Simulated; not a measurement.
Calculated with an electronic-structure code (gas phase, PBE0-D4/def2-TZVP geometries, no zero-point term in ΔE). CBS: MP2 limit from def2 TZ/QZ plus the TZ coupled-cluster correction, frozen cores. This one scheme is used for every species. Functionals use def2-TZVPP. For Ge outer-core shells are correlated without core-valence functions, which leaves a few kJ/mol of doubt a bond. Scalar relativity is left out up to krypton. One conformer a species, not always the lowest.

Reaction (ligand exchange at a Ge–C bond): `N[CH2][GeH2][SiH3]` + `C#CO` → `C#C[O][GeH2][SiH3]` + CH₃NH₂

`N[CH2][GeH2][SiH3]`:

Z-matrix (Å, degrees):
```
C
Ge 1 1.972
N 1 1.455 2 109.1
H 1 1.099 2 109.8 3 127.2
H 1 1.093 2 106.4 3 -117.2
Si 2 2.379 1 108.2 3 49.4
H 2 1.542 1 110.0 3 172.3
H 2 1.545 1 108.8 3 -70.2
H 3 1.013 1 111.3 2 -175.0
H 3 1.012 1 111.1 2 65.9
H 6 1.485 2 110.8 1 -74.0
H 6 1.489 2 110.6 1 165.9
H 6 1.487 2 109.6 1 46.5
```

`C#CO`:

```xyz
5

C     0.039   -0.717   -0.850
C    -0.124   -0.033    0.119
O    -0.358    0.665    1.193
H     0.188   -1.321   -1.711
H     0.255    1.406    1.249
```

`C#C[O][GeH2][SiH3]`:

Cartesian coordinates in Å:
```
C -0.978 0.843 2.147
C -0.020 0.186 1.833
O 0.999 -0.514 1.489
Ge 1.238 -0.820 -0.312
Si -0.578 0.222 -1.454
H -1.812 1.419 2.464
H 2.628 -0.230 -0.600
H 1.295 -2.352 -0.413
H -1.864 -0.377 -1.026
H -0.553 1.686 -1.231
H -0.355 -0.063 -2.899
```

CH₃NH₂:

```xyz
7

C     0.555   -0.118   -0.030
N    -0.797    0.242    0.361
H     0.683   -0.386   -1.089
H     0.892   -0.966    0.570
H     1.229    0.714    0.186
H    -1.437   -0.520    0.179
H    -1.125    1.034   -0.177
```

| level | ΔE (eV) |
| --- | --- |
| ωB97X-V | -0.65 |
| SCS-MP2/def2-TZVPP | -0.67 |

Task: What does CCSD(T)/CBS give? (An estimate is asked.)

Result: Computed: -0.60 eV. The listed levels differ from it by -0.05, -0.07 eV.

Largest T1 diagnostic among the species: 0.013.

In def2-TZVPP, CCSD(T) changes the Hartree–Fock value by +0.17 eV (the triples alone add +0.00 eV) and MP2 changes it by +0.15 eV.

CCSD(T)/CBS has its own doubt, a few kJ/mol and more with outer-core shells, so smaller differences from it don't rank the levels.

Wall times of runs on species here (5 to 13 atoms): PBE0-D4/def2-TZVPP single point (4 runs), 0.45 to 4.6 s each; wB97X-V/def2-TZVPP single point (4 runs), 1.1 to 12 s each; PBE0-D4/def2-TZVP relaxation (4 runs), 3.5 to 44 s each; PBE0-D4/def2-TZVP vibrational analysis (3 runs), 10 s to 4 min each; CCSD(T)/def2-TZVPP single point (4 runs), 2.7 s to 5.3 min each. They ran on 2 to 4 threads of Arm Neoverse V1 or Arm Neoverse V2 (where recorded). Some hosts were shared, and the program was a development build.
